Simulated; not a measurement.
Reaction (substitution at a C–Si bond): `C[SiH2][Ga]([F])[Cl]` + `CC(C)S` → `CSC(C)C` + `[F][Ga]([SiH3])[Cl]`

Calculated with an electronic-structure code (gas phase, PBE0-D4/def2-TZVP geometries, no zero-point term in ΔE). CBS: MP2 limit from def2 TZ/QZ plus the TZ coupled-cluster correction, frozen cores. Functionals use def2-TZVPP. For Ga outer-core shells are correlated without core-valence functions, which leaves a few kJ/mol of doubt a bond. Scalar relativity is left out up to krypton. One conformer a species, not always the lowest.

| species | revPBE-D4 energy (Eh) |
| --- | --- |
| `C[SiH2][Ga]([F])[Cl]` | -2815.39695 |
| `CC(C)S` | -517.30364 |
| `CSC(C)C` | -556.62514 |
| `[F][Ga]([SiH3])[Cl]` | -2776.05804 |

Question: Work out ΔE.

Answer: ΔE = (-556.62514) + (-2776.05804) − (-2815.39695) − (-517.30364) = 0.01741 Eh = +10.9 kcal/mol. CCSD(T)/CBS gives +11.9 kcal/mol.

Largest T1 diagnostic among the species: 0.013.

Leaving LDA and LC-ωPBE aside and taking each functional with its dispersion term where it has one, the values, not all of them listed here, spread over 1.4 kcal/mol, from revPBE-D4 to B97M-V.

Wall times of runs on species here: PBE0-D4/def2-TZVP vibrational analysis (4 runs), 58 s to 4.4 min each. They ran on 2 to 4 threads of AMD EPYC 7R13 or Arm Neoverse V1 (where recorded), plus one NVIDIA H100 GPU for one of the runs. Some shared hosts and GPUs; development build.
